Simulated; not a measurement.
Results of a calculation; reference values are marked as such.
Kinetic energies: the exact non-interacting value of the Kohn-Sham orbitals and orbital-free approximations, as 100 (|E| - |E exact|)/|E exact|, negative where the magnitude is too small. Species: Kr3+ [Ar] 3d10 4s2 4p3; Al+ [Ne] 3s2; Cd41+ [He] 2s2 2p3; Ag+ [Kr] 4d10; Tc [Kr] 4d5 5s2. Level of theory: non-relativistic Kohn-Sham, LDA (Slater exchange, Perdew-Wang correlation), spin-polarised, spherical densities, point nucleus (a radial shooting solver on a logarithmic mesh with Libxc functionals). Every spin shell is full or empty, so the densities are truly spherical. Functionals are evaluated on that one density, not self-consistently.

functional,Kr3+,Al+,Cd41+,Ag+,Tc
exact (hartree),2745.17,240.464,3534.58,5191.56,4199.49
Thomas-Fermi,-5.89,-7.74,-7.94,-5.39,-5.53
von Weizsacker,-53.62,-35.38,-32.47,-57.64,-56.35
TF + vW/9,-0.74,-0.56,-0.44,-0.68,-0.68
TF + vW/5,+3.38,+5.18,+5.56,+3.08,+3.20
LC94,+0.02,+0.10,-0.03,+0.07,+0.07
APBEK,+0.10,+0.23,+0.02,+0.12,+0.13
Perdew 92,-0.73,-0.55,-0.43,-0.67,-0.68
Thakkar,-0.50,-0.04,-0.20,-0.55,-0.52
DePristo-Kress,-0.09,-0.06,-0.46,-0.09,-0.07

Timing: 5 timed runs behind this took 0.08 to 0.19 s of wall time each (median 0.15 s), on one thread (processor not recorded).
